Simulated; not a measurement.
Harmonic frequencies (cm⁻¹) at PBE0-D4/def2-TZVP from the program: 11, 78, 155, 175, 227, 547, 596, 672, 766, 819, 907, 916, 953, 1005, 1132, 1273, 1444, 1458, 2163, 2350, 2360, 3062, 3155, 3174.

Each molecule was computed in one conformer, which needn't be the lowest.

(1) Which molecule is it?
A. `CCCCl`
B. `C[As]([SiH3])S`
C. `[SiH3][As]1C=C1`
D. `C[AsH]OP`

## Answers

(1) D.

Wall-clock times of runs on species here: PBE0-D4/def2-TZVP vibrational analysis (4 runs), 2 to 5.3 min each. They ran on 2 to 4 threads of Arm Neoverse V1 or Intel Xeon Platinum 8259CL (where recorded). Some shared hosts; development build.
